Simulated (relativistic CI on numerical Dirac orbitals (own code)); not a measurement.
Radial parameters of Bk44+

These numbers are calculated, not measured: Dirac-Coulomb-Breit CI, orbitals from a KLI potential per configuration, a model potential for QED, unscaled Slater integrals (own radial code, finite nucleus).

Slater integrals F^k, G^k are unscaled and averaged over j, outside the closed core [Ar] 3d10 4p6 4d10; ζ comes from projecting the Hamiltonian with its Breit term on Σ l·s of the shell.

- 4s²4f⁷: F^2(4f,4f) = 367770, F^4(4f,4f) = 240700, F^6(4f,4f) = 176340, ζ(4f) = 42200 cm⁻¹; <r>(4f) = 0.2878, <r^2>(4f) = 0.09438 (bohr units).
- 4s²4f⁶5s: F^2(4f,4f) = 370220, F^4(4f,4f) = 242390, F^6(4f,4f) = 177620, ζ(4f) = 42844, G^3(4f,5s) = 49199 cm⁻¹; <r>(4f) = 0.2862, <r^2>(4f) = 0.0933, <r>(5s) = 0.5125, <r^2>(5s) = 0.2934 (bohr units).
- 4s²4f⁵5s²: F^2(4f,4f) = 372800, F^4(4f,4f) = 244190, F^6(4f,4f) = 178980, ζ(4f) = 43494 cm⁻¹; <r>(4f) = 0.2845, <r^2>(4f) = 0.09216 (bohr units).

Averages of the first 6 configurations, taken without configuration mixing, which lowers the lowest level and can move excited configurations by several eV; other configurations of the list can lie among them:

```tsv
Configuration	Parity	States	Average energy above the lowest level (eV)
4s²4f⁷	odd	3432	68.5
4s²4f⁶5s	even	6006	448.8
4s²4f⁵5s²	odd	2002	845.1
4s4f⁸	even	6006	1321.3
4f⁹	odd	2002	2577.9
4f⁷5s²	odd	3432	3356.9
```

Timing: the run behind this needed 1.4 s of wall time on one thread (processor not recorded).
